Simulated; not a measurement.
All-electron atom: At in [Hg] 6p4 6d1 (not the ground configuration).

Calculated with a radial shooting solver on a logarithmic mesh with Libxc functionals: scalar-relativistic Kohn-Sham, r2SCAN, spin-polarised, spherical densities, finite nucleus; open shells are filled with parallel spins first (spin-orbit coupling, left out, can overturn this in heavy ions); meta-GGA in the generalised Kohn-Sham scheme; Fermi nuclear charge, rms radius 5.5391 fm.

Energy parts (Ry):
total: -45724.7429
kinetic: 52204.8635
electron-nucleus: -114514.6702
Hartree: 17408.0788
exchange-correlation: -823.0151

Orbitals (lengths in bohr, moments of r in powers of bohr):
orbital  occ.  eigenvalue (Ry)      <r>
1s up       1        -7054.162  0.01529
1s down     1        -7054.157  0.01529
2s up       1        -1281.537  0.06430
2s down     1        -1281.536  0.06430
2p up       3        -1090.130  0.05883
2p down     3        -1090.128  0.05883
3s up       1        -313.8872   0.1658
3s down     1        -313.8858   0.1658
3p up       3        -259.3617   0.1684
3p down     3        -259.3597   0.1684
3d up       5        -206.0938   0.1529
3d down     5        -206.0917   0.1529
4s up       1        -74.75603   0.3632
4s down     1        -74.75193   0.3632
4p up       3        -56.82654   0.3880
4p down     3        -56.82245   0.3880
4d up       5        -36.73582   0.4062
4d down     5        -36.73110   0.4062
4f up       7        -14.79762   0.4179
4f down     7        -14.79219   0.4178
5s up       1        -14.30039   0.7909
5s down     1        -14.28754   0.7913
5p up       3         -9.13629   0.8960
5p down     3         -9.12800   0.8961
5d up       5         -3.33385    1.123
5d down     5         -3.31732    1.117
6s up       1         -1.82700    1.947
6s down     1         -1.70210    1.924
6p up       3         -0.83133    2.489
6p down     1         -0.68620    2.501
6d up       1         -0.04788    7.494

The highest occupied level is 6d up at -0.651 eV. The electron density at the nucleus is 3.805e+06 e/bohr^3 (large components only). The density falls to 0.001 e/bohr^3 at r = 4.63 bohr. Summed over all electrons, <r^2> = 134.3 bohr^2, which gives a Langevin (diamagnetic) susceptibility term of -106 x 10^-6 cm^3/mol.

Time and hardware: the run behind this took 0.26 s of wall time on one thread (processor not recorded).
